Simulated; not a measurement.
**Which is lower?**

Two relaxed structures of C$_{2}$H$_{4}$FSi (charge +1), closed shell (PBE0-D4/def2-TZVP; forces vanish, vibrations not checked).

A:

```tsv
atom	x (Å)	y (Å)	z (Å)
C1	-1.1140	1.5222	-0.2005
C2	-0.5211	0.4763	-0.0884
F3	1.2941	-0.8205	1.6041
Si4	0.3051	-1.0845	-0.0054
H5	-1.6412	2.4495	-0.3023
H6	1.2227	-0.0079	2.0779
H7	1.4571	-1.2961	-0.8874
H8	-0.4677	-2.2439	0.4508
```

B:

C1  (-0.472, 1.256, -0.059)
C2  (0.120, 0.230, 0.576)
F3  (0.526, 0.330, 1.829)
Si4  (0.364, -1.323, -0.313)
H5  (-0.636, 2.208, 0.439)
H6  (-0.798, 1.154, -1.088)
H7  (-0.111, -1.369, -1.704)
H8  (1.006, -2.486, 0.319)
(Å)

Program: an electronic-structure code. Basis: def2-TZVPP. Cores are frozen in the correlated methods. B3LYP uses VWN-RPA correlation.

**Question.** Which structure is lower at CCSD(T), and by how much? (An estimate is asked for; the value comes from the calculation.)

**Answer.** The calculation gives: A, by 37.3 kJ/mol (electronic energy, against the other). By their contacts, A is C₂H₄FSi ([CH][C][SiH2][FH]), total charge +1 and B is C₂H₄FSi ([CH2][C]([F])[SiH2]), total charge +1.

**Question.** Do the other methods give the same order? (A judgement: the text doesn't fix the answer.)

**Answer.** Computed: Not all: PBE-D4 gives the other order.

```
   method  E(B) − E(A) (kJ/mol)
   PBE-D4                  -2.8
r2SCAN-D4                  11.0
  PBE0-D4                   1.4
 B3LYP-D4                  11.4
  wB97M-V                  23.6
       HF                  23.1
      MP2                  55.5
     CCSD                  36.3
  CCSD(T)                  37.3
```

T1 diagnostic: at most 0.015. The restricted Hartree–Fock reference is unstable towards an unrestricted one at one or more of these structures.

Labels in which every atom is bracketed show which atoms are joined, not bond orders.

For scale, one of the runs: CCSD(T)/def2-TZVPP, 191 basis functions, launched by `dft run in.yaml --threads 2 --pin off --events-out ev --progress --plain --max-ram 4352MiB`. Hardware: 2 CPU threads of an Intel Xeon Platinum 8259CL, shared host. Wall time 60 s; peak host memory 2.1 GiB.
